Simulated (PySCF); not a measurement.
# Dipole moment and polarisability of `NC(=S)CC(F)F`

Compound: C₃H₅F₂NS.
Cartesian coordinates in Å at the GFN2-xTB level; atoms count from 1:
```
atom  x, y, z in Å
N1    -1.7486    0.3298    0.0437
C2    -0.8588   -0.6679    0.1397
S3    -1.1269   -1.9929    1.0598
C4     0.4181   -0.4936   -0.6393
C5     1.3575    0.4536    0.0999
F6     2.5246    0.5838   -0.5674
F7     0.8203    1.7013    0.1602
H8    -2.5822    0.2865    0.6074
H9    -1.5231    1.1958   -0.4189
H10    0.2182   -0.0762   -1.6300
H11    0.9227   -1.4537   -0.7445
H12    1.5794    0.1328    1.1281
```

Level: CAM-B3LYP/def2-SVPD (PySCF), static field, nuclei fixed, core orbitals frozen in the response. The polarisability tensor in these axes (au):

```
x    69.79   1.44  -5.58
y     1.44  78.91 -12.47
z    -5.58 -12.47  61.84
```

Task: Diagonalise the tensor; give its mean and Δα, where Δα² is half the sum of the squared differences of the eigenvalues.

Result: Principal values 54.07, 70.05 and 86.42 au; mean 70.18 au = 10.40 Å³ = 11.57 × 10⁻⁴⁰ C²·m²/J; Δα = 28.01 au (40 % of the mean).

Task: What is the dipole moment, and where does it point?

Result: (-1.11, 2.10, -1.26) D, 2.69 D in size, pointing from the negative to the positive side. Measured along this direction, the outermost atoms are S3 at the negative end and H9 at the positive end.

Task: Find the Langevin capture rate constant for H3O+ (19.018 u) meeting this molecule (125.011 u), k = 2.342 × 10⁻⁹ cm³/s × √(α in Å³ / reduced mass in u).

Result: The reduced mass is 16.51 u, so k = 1.86 × 10⁻⁹ cm³/s. The formula leaves out the permanent dipole, which adds to the capture rate.

Task: In TDDFT the mean static polarisability is Σ f/ω² over all singlet excitations (ω in hartree). How much of it do the 8 lowest give? Their energies (eV) and oscillator strengths: 3.35, 0.0001; 5.18, 0.2196; 6.07, 0.1047; 6.47, 0.0078; 6.71, 0.0129; 7.01, 0.0019; 7.13, 0.0040; 7.32, 0.0311.

Result: They add up to 9.04 au, 12.9 % of the 70.18 au; the largest single term is 6.07 au, from the state at 5.18 eV. Terms in order: 0.01, 6.07, 2.10, 0.14, 0.21, 0.03, 0.06, 0.43 au. Higher excitations give the rest. The strengths listed sum to 0.382.

Task: What depolarisation ratio follows for Rayleigh scattering of linearly polarised light, taking the static tensor?

Result: ρ = 3Δα²/(45ᾱ² + 4Δα²) = 2354.1/(221626 + 3138.8) = 0.0105.

Task: Molar refractivity from α?

Result: Lorentz–Lorenz: R = (4π/3)N_A α = 2.5225 cm³/(mol·Å³) × 10.40 Å³ = 26.2 cm³/mol, in the limit of long wavelengths.

Task: Traceless (Buckingham) quadrupole moment about the centre of nuclear charge: eigenvalues?

Result: -16.20, 4.39, 11.81 D·Å. The values depend on the origin, since the dipole doesn't vanish. The electronic extent ⟨r²⟩ about the same centre is 1043 bohr², a root-mean-square distance of 2.14 Å for the 64 electrons.

Geometry: GFN2-xTB, one conformer, isolated molecule.

Cost: the TDDFT CAM-B3LYP/def2-SVPD run behind this (12 atoms in its input) needed 30 s of wall time on one thread of Arm Neoverse V1, with a peak memory of 0.83 GiB. The host was shared with other jobs.
